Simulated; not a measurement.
Species: Sc12+. Configuration: [He] 2s2 2p5 (the NIST ground configuration).

All-electron calculation, Dirac Kohn-Sham, PBE, spin-unpolarised, spherical densities, point nucleus; open shells are shared between the two j in proportion to 2j + 1. Program: a radial shooting solver on a logarithmic mesh with Libxc functionals.

Energy parts (eV):
part                      energy
total                 -18829.074
kinetic                19013.752
electron-nucleus      -41311.770
Hartree                 4264.882
exchange-correlation    -795.939

Orbitals (lengths in bohr, moments of r in powers of bohr; <r^-3> diverges for s and p1/2; r(max) is where P^2 peaks):
orbital,occ.,eigenvalue (eV),<r^4>,r(max),<r^2>,<r^-3>,small-component weight
1s1/2,2,-4776.274,0.0001314,0.04777,0.007150,-,5.66e-03
2s1/2,2,-805.4006,0.02908,0.2784,0.1300,-,1.03e-03
2p1/2,1.66667,-729.7558,0.02188,0.2247,0.1046,-,1.01e-03
2p3/2,3.33333,-724.6686,0.02246,0.2267,0.1062,239.2,1.00e-03
3s1/2,0,-296.1303,0.9724,0.7933,0.8148,-,3.45e-04
3p1/2,0,-273.7098,0.9828,0.7777,0.8052,-,3.29e-04
3p3/2,0,-272.6049,0.9985,0.7814,0.8119,51.93,3.27e-04

The highest occupied level is 2p3/2 at -724.67 eV. Summed over all electrons, <r^2> = 0.8026 bohr^2, which gives a Langevin (diamagnetic) susceptibility term of -0.636 x 10^-6 cm^3/mol. For comparison, the ionisation energy in NIST's Atomic Spectra Database is 758 eV (semi-empirical). In exact Kohn-Sham theory the highest level is minus the ionisation energy, but local and semilocal functionals leave it too shallow, through self-interaction and a potential that decays too fast; potentials with the right tail come closer. The density falls to 0.001 e/bohr^3 at r = 1.07 bohr.

Beside tabulated values, note that spin-unpolarised runs miss the spin-polarisation part of the exchange energy of open shells.

Time and hardware: the calculation behind this took 0.05 s of wall time on one thread (processor not recorded).
